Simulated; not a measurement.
Program: an electronic-structure code.

Input:

```yaml
crystal:
  lattice:
    - [0.0, 5.43, 5.43]
    - [5.43, 0.0, 5.43]
    - [5.43, 5.43, 0.0]
  atoms:
    - { symbol: Si, position: [-0.01006448, -0.00831286, 0.0529755] }
    - { symbol: Si, position: [0.14422352, 0.10351495, 0.12440852] }
    - { symbol: Si, position: [0.03938328, -0.04486434, 0.48530074] }
    - { symbol: Si, position: [0.10645545, 0.04823536, 0.69139763] }
    - { symbol: Si, position: [0.03881857, 0.46361308, -0.00785405] }
    - { symbol: Si, position: [0.10564897, 0.62731034, 0.12963175] }
    - { symbol: Si, position: [-0.08260886, 0.45633815, 0.54098081] }
    - { symbol: Si, position: [0.20566316, 0.53673273, 0.63629526] }
    - { symbol: Si, position: [0.49807391, 0.03916818, -0.02094789] }
    - { symbol: Si, position: [0.59618595, 0.17232745, 0.1284395] }
    - { symbol: Si, position: [0.46959977, 0.08272747, 0.51458946] }
    - { symbol: Si, position: [0.68097816, 0.14773273, 0.63446875] }
    - { symbol: Si, position: [0.48548703, 0.52630729, -0.03217093] }
    - { symbol: Si, position: [0.70465483, 0.69695612, -0.04136951] }
    - { symbol: Si, position: [0.63632069, 0.51632025, 0.43423659] }
    - { symbol: Si, position: [0.43005197, 0.69529821, 0.67414713] }
    - { symbol: P, position: [0.76107293, 0.76369224, 0.61719101], spin: 1.0 }
magnetization:
  spin_polarized: true
basis:
  ecutwfc: 420.0
kpoints:
  mp_grid: { grid: [2, 2, 2] }
hamiltonian:
  xc: pbe
  pseudopotentials: { kind: paw, paw: { folder: soft_1 } }
scf:
  occupations: { method: fermi_dirac, width: 0.02 }
  lower_state_search: "off"
  max_iter: 67
md:
  timestep: 3.0
  n_steps: 25
  ensemble: nvt_langevin
  temperature: 2100.0
  initial_velocities: maxwell_boltzmann
  seed: 633774
  friction: 0.05
  dt: 0.5
```

Command:

```bash
$ dft run input.yaml --threads 1 --pin off --max-ram 3072MiB --backend cpu --events-out ev --progress --plain --runs-dir out
```

**Question.** Does this input run?

**Answer.** The program refused the input.

```
Error: YAML parse error: error: line 45 column 3: unknown field `dt`, expected one of timestep, n_steps, ensemble, temperature, temperature_schedule, friction, pressure, stress_2d, fix_cell, beads, quantum_up_to, nose_hoover, initial_velocities, initial_site_velocities, seed, constraints, density_extrapolation, masses
  --> <input>:45:3
   |
43 |   seed: 633774
44 |   friction: 0.05
45 |   dt: 0.5
   |   ^ unknown field `dt`, expected one of timestep, n_steps, ensemble, temperature, temperature_schedule, friction, pressure, stress_2d, fix_cell, beads, quantum_up_to, nose_hoover, initial_velocities, initial_site_velocities, seed, constraints, density_extrapolation, masses
46 | checkpoint: { write: ck, compress: false, write_wavefunctions: fals…
```

Time and hardware: the PBE dynamics run behind this (17 atoms in its input) lasted 0.02 s of wall time on one thread of Arm Neoverse V2. The host was shared, and the program was a development build.
